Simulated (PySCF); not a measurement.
C2H10BNOSi, singlet, at a GFN2-xTB geometry; M062X/6-31G, IEF-PCM(dimethylsulfoxide) (PySCF).

Here is a job for PySCF.
```python
from pyscf import gto, scf, dft, solvent

mol = gto.Mole()
mol.atom = '''
    B    -0.35094905   -0.32080371    0.93245735
    H    -0.76579057   -0.78997232    1.93074568
    N     0.06349951    1.01458057    0.93634062
    C     0.01173924    1.86017777    2.10541887
    C     0.58972361    1.70769532   -0.21679255
    H     1.01302718    2.22072690    2.36416068
    H    -0.62685035    2.73096201    1.92250172
    H    -0.38868166    1.30126994    2.94649052
    H    -0.03446404    2.57397578   -0.46109616
    H     1.60666139    2.06335239   -0.01910111
    H     0.61094838    1.03670836   -1.07077080
    O    -0.29598263   -1.09114285   -0.16158198
    Si   -0.08935100   -1.69336287   -1.62453062
    H     1.33257347   -1.60627960   -1.97847563
    H    -0.89004361   -0.91472961   -2.57708054
    H    -0.53713351   -3.08507493   -1.56971884
'''
mol.basis = '6-31g'
mol.verbose = 4
mol.build()

mf = dft.RKS(mol)
mf.xc = 'm062x'
mf = mf.PCM()
mf.with_solvent.method = 'IEF-PCM'
mf.with_solvent.eps = 46.826
mf.with_solvent.lebedev_order = 41
mf.kernel()
```

It wrote (shortened):

```
PySCF version 2.14.0

[INPUT] verbose = 4
[INPUT] num. atoms = 16
[INPUT] num. electrons = 56
[INPUT] charge = 0
[INPUT] spin (= nelec alpha-beta = 2S) = 0
[INPUT] symmetry False subgroup None
[INPUT] Mole.unit = angstrom
[INPUT] Symbol           X                Y                Z      unit          X                Y                Z       unit  Magmom
[INPUT]  1 B     -0.350949050000  -0.320803710000   0.932457350000 AA   -0.663197588176  -0.606231151644   1.762089014338 Bohr   0.0
[INPUT]  2 H     -0.765790570000  -0.789972320000   1.930745680000 AA   -1.447134446075  -1.492831330787   3.648580551387 Bohr   0.0
[INPUT]  3 N      0.063499510000   1.014580570000   0.936340620000 AA    0.119996682944   1.917279408605   1.769427331105 Bohr   0.0
[INPUT]  4 C      0.011739240000   1.860177770000   2.105418870000 AA    0.022183948511   3.515226528304   3.978665041791 Bohr   0.0
[INPUT]  5 C      0.589723610000   1.707695320000  -0.216792550000 AA    1.114416112090   3.227076459001  -0.409678545346 Bohr   0.0
[INPUT]  6 H      1.013027180000   2.220726900000   2.364160680000 AA    1.914343926940   4.196565638454   4.467616199666 Bohr   0.0
[INPUT]  7 H     -0.626850350000   2.730962010000   1.922501720000 AA   -1.184575482588   5.160770255492   3.633001724805 Bohr   0.0
[INPUT]  8 H     -0.388681660000   1.301269940000   2.946490520000 AA   -0.734501887041   2.459043800729   5.568060111427 Bohr   0.0
[INPUT]  9 H     -0.034464040000   2.573975780000  -0.461096160000 AA   -0.065127596746   4.864109275464  -0.871345459489 Bohr   0.0
[INPUT] 10 H      1.606661390000   2.063352390000  -0.019101110000 AA    3.036150002013   3.899170915567  -0.036095866575 Bohr   0.0
[INPUT] 11 H      0.610948380000   1.036708360000  -1.070770800000 AA    1.154525114447   1.959094871447  -2.023463554181 Bohr   0.0
[INPUT] 12 O     -0.295982630000  -1.091142850000  -0.161581980000 AA   -0.559326108328  -2.061961149277  -0.305345688865 Bohr   0.0
[INPUT] 13 Si    -0.089351000000  -1.693362870000  -1.624530620000 AA   -0.168848918956  -3.199992053807  -3.069917952770 Bohr   0.0
[INPUT] 14 H      1.332573470000  -1.606279600000  -1.978475630000 AA    2.518198899161  -3.035428523476  -3.738777084826 Bohr   0.0
[INPUT] 15 H     -0.890043610000  -0.914729610000  -2.577080540000 AA   -1.681938661819  -1.728588440930  -4.869976421546 Bohr   0.0
[INPUT] 16 H     -0.537133510000  -3.085074930000  -1.569718840000 AA   -1.015035226226  -5.829946691462  -2.966338700170 Bohr   0.0

nuclear repulsion = 295.448766405712
number of shells = 52
number of NR pGTOs = 196
number of NR cGTOs = 78
basis = 6-31g
ecp = {}

******** <class 'pyscf.solvent._attach_solvent.PCMRKS'> ********
method = PCMRKS
initial guess = minao
damping factor = 0
level_shift factor = 0
DIIS = <class 'pyscf.scf.diis.CDIIS'>
diis_start_cycle = 1
diis_space = 8
diis_damp = 0
SCF conv_tol = 1e-09
SCF conv_tol_grad = None
SCF max_cycles = 50
direct_scf = True
direct_scf_tol = 1e-13
XC library pyscf.dft.libxc version 7.1.2
    S. Lehtola, C. Steigemann, M. J. T. Oliveira, and M. A. L. Marques,  SoftwareX 7, 1–5 (2018)
XC functionals = m062x
    Y. Zhao and D. G. Truhlar,  Theor. Chem. Acc. 120, 215 (2008)
    Y. Zhao and D. G. Truhlar,  Theor. Chem. Acc. 120, 215 (2008)
radial grids:
    Treutler-Ahlrichs [JCP 102, 346 (1995); DOI:10.1063/1.469408] (M4) radial grids

becke partition: Becke, JCP 88, 2547 (1988); DOI:10.1063/1.454033
pruning grids: <function nwchem_prune>
grids dens level: 3
symmetrized grids: False
atomic radii adjust function: <function treutler_atomic_radii_adjust>
small_rho_cutoff = 0
******** <class 'pyscf.solvent.pcm.PCM'> (In testing) ********

WARN: PCM is an experimental feature. It is still in testing.
Features and APIs may be changed in the future.

lebedev_order = 41 (590 grids per sphere)
eps = 46.826
frozen = False
Set gradient conv threshold to 3.16228e-05
Initial guess from minao.
tot grids = 187528
PCM E_diel = -0.000441538432916735
Solvent Energy = -0.000441538432916735
init E= -527.225176410356
  HOMO = -0.266173128369369  LUMO = 0.00759777847979226  gap/eV = 7.44969
PCM E_diel = -0.0062198943518072
Solvent Energy = -0.0062198943518072
cycle= 1 E= -526.309895584496  delta_E= 0.915  |g|= 0.592  |ddm|= 3.45
  HOMO = -0.245498059726451  LUMO = 0.0620712051818151  gap/eV = 8.36939
PCM E_diel = -0.00262143406976957
Solvent Energy = -0.00262143406976957
cycle= 2 E= -526.28883081734  delta_E= 0.0211  |g|= 0.72  |ddm|= 1.01
  HOMO = -0.285168127792373  LUMO = 0.0520655130780185  gap/eV = 9.17659
PCM E_diel = -0.00384233781157204
Solvent Energy = -0.00384233781157204
cycle= 3 E= -526.382833828963  delta_E= -0.094  |g|= 0.0457  |ddm|= 0.562
  HOMO = -0.293212949173172  LUMO = 0.0577084114158994  gap/eV = 9.54906
PCM E_diel = -0.00382611146476051
Solvent Energy = -0.00382611146476051
cycle= 4 E= -526.3831629214  delta_E= -0.000329  |g|= 0.031  |ddm|= 0.0706
  HOMO = -0.28819041437782  LUMO = 0.0574833213628516  gap/eV = 9.40626
PCM E_diel = -0.00381744530401213
Solvent Energy = -0.00381744530401213
cycle= 5 E= -526.38337404966  delta_E= -0.000211  |g|= 0.00438  |ddm|= 0.027
  HOMO = -0.288404857868327  LUMO = 0.0569911185087211  gap/eV = 9.39870
PCM E_diel = -0.00380616268138772
Solvent Energy = -0.00380616268138772
cycle= 6 E= -526.383379146854  delta_E= -5.1e-06  |g|= 0.000822  |ddm|= 0.00578
  HOMO = -0.288453122407472  LUMO = 0.0569635818355814  gap/eV = 9.39927
PCM E_diel = -0.00380848281096099
Solvent Energy = -0.00380848281096099
cycle= 7 E= -526.383379334722  delta_E= -1.88e-07  |g|= 0.000279  |ddm|= 0.00122
  HOMO = -0.288438130246317  LUMO = 0.0569830185903817  gap/eV = 9.39939
PCM E_diel = -0.00380875651930599
Solvent Energy = -0.00380875651930599
cycle= 8 E= -526.383379357625  delta_E= -2.29e-08  |g|= 4.31e-05  |ddm|= 0.000368
  HOMO = -0.288431748598121  LUMO = 0.0569858212560577  gap/eV = 9.39929
PCM E_diel = -0.00380850651554162
Solvent Energy = -0.00380850651554162
cycle= 9 E= -526.383379358502  delta_E= -8.77e-10  |g|= 1.2e-05  |ddm|= 0.00011
  HOMO = -0.288433016800137  LUMO = 0.0569843339483729  gap/eV = 9.39928
PCM E_diel = -0.00380858447806749
Solvent Energy = -0.00380858447806749
Extra cycle  E= -526.383379358559  delta_E= -5.68e-11  |g|= 6.8e-06  |ddm|= 2.95e-05
converged SCF energy = -526.383379358559
```
